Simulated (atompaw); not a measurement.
## Logarithmic derivatives: mendelevium (Md), PAW (atompaw)

atompaw 4.2.0.5 input, output lines left out:

```
Md 101
LDA-PW scalarrelativistic loggrid 2001 logderivrange -7 5 301
7 7 6 5 0 0
7 0 1.5
7 1 0.5
6 2 0
5 3 13
0 0 0
c
c
c
c
c
v
v
c
c
c
c
v
v
c
c
c
v
c
v
3
2.85 2.10 2.60 2.70
n
n
y
0.45
n
y
-0.1
n
custom rrkj vanderbiltortho besselshape
bessel
1.40
1.60
1.90
2.45
2.85
2.85
1.20
1.20
```

The phase is arctan(r·u′/u) with u = r·R(r), unwrapped; energies in Ry, scanned from -7 to 5 Ry. A pole is an energy at which the radial function vanishes at the test radius. The pseudo phase is shifted by a multiple of π to meet the all-electron one at the reference energy, and phase errors are pseudo minus all-electron; the curves can meet again beyond the range given. Levels narrower than the energy grid can be missing from the lists of poles.

```json
{"channel": "s", "radius (bohr)": "2.86", "reference energy (Ry)": "-0.37", "poles, all-electron": "-4.63, 2.13", "poles, pseudo": "-4.63, 2.10", "unbroken range about the reference energy with phases within 0.05 rad": "below 4.4", "phase error 1 Ry above the reference energy (rad)": "-0.001"}
{"channel": "p", "radius (bohr)": "2.86", "reference energy (Ry)": "-0.10", "poles, all-electron": "-1.77, 4.24", "poles, pseudo": "-1.77, 4.39", "unbroken range about the reference energy with phases within 0.05 rad": "the whole range", "phase error 1 Ry above the reference energy (rad)": "+0.004"}
{"channel": "d", "radius (bohr)": "2.86", "reference energy (Ry)": "-0.09", "poles, all-electron": "0.98", "poles, pseudo": "0.98", "unbroken range about the reference energy with phases within 0.05 rad": "below 3.1", "phase error 1 Ry above the reference energy (rad)": "+0.000"}
{"channel": "f", "radius (bohr)": "2.86", "reference energy (Ry)": "-0.49", "poles, all-electron": "-0.44, 4.14", "poles, pseudo": "-0.44, 4.30", "unbroken range about the reference energy with phases within 0.05 rad": "the whole range", "phase error 1 Ry above the reference energy (rad)": "+0.000"}
```

Phases in the d channel:

```json
{"E (Ry)": "-7.00", "all-electron": "1.437", "pseudo": "1.437"}
{"E (Ry)": "-6.52", "all-electron": "1.432", "pseudo": "1.432"}
{"E (Ry)": "-6.04", "all-electron": "1.426", "pseudo": "1.427"}
{"E (Ry)": "-5.56", "all-electron": "1.420", "pseudo": "1.420"}
{"E (Ry)": "-5.08", "all-electron": "1.412", "pseudo": "1.413"}
{"E (Ry)": "-4.60", "all-electron": "1.404", "pseudo": "1.404"}
{"E (Ry)": "-4.12", "all-electron": "1.393", "pseudo": "1.394"}
{"E (Ry)": "-3.64", "all-electron": "1.381", "pseudo": "1.381"}
{"E (Ry)": "-3.16", "all-electron": "1.365", "pseudo": "1.366"}
{"E (Ry)": "-2.68", "all-electron": "1.345", "pseudo": "1.346"}
{"E (Ry)": "-2.20", "all-electron": "1.317", "pseudo": "1.318"}
{"E (Ry)": "-1.72", "all-electron": "1.276", "pseudo": "1.276"}
{"E (Ry)": "-1.24", "all-electron": "1.204", "pseudo": "1.204"}
{"E (Ry)": "-0.76", "all-electron": "1.042", "pseudo": "1.042"}
{"E (Ry)": "-0.28", "all-electron": "0.393", "pseudo": "0.393"}
{"E (Ry)": "0.20", "all-electron": "-1.107", "pseudo": "-1.107"}
{"E (Ry)": "0.68", "all-electron": "-1.477", "pseudo": "-1.477"}
{"E (Ry)": "1.16", "all-electron": "-1.610", "pseudo": "-1.610"}
{"E (Ry)": "1.64", "all-electron": "-1.697", "pseudo": "-1.696"}
{"E (Ry)": "2.12", "all-electron": "-1.783", "pseudo": "-1.780"}
{"E (Ry)": "2.60", "all-electron": "-1.906", "pseudo": "-1.896"}
{"E (Ry)": "3.08", "all-electron": "-2.165", "pseudo": "-2.121"}
{"E (Ry)": "3.56", "all-electron": "-2.981", "pseudo": "-2.761"}
{"E (Ry)": "4.04", "all-electron": "-4.037", "pseudo": "-3.854"}
{"E (Ry)": "4.52", "all-electron": "-4.381", "pseudo": "-4.297"}
{"E (Ry)": "5.00", "all-electron": "-4.516", "pseudo": "-4.463"}
```

Run time: the atompaw run behind this took 14 s on one thread (processor not recorded).
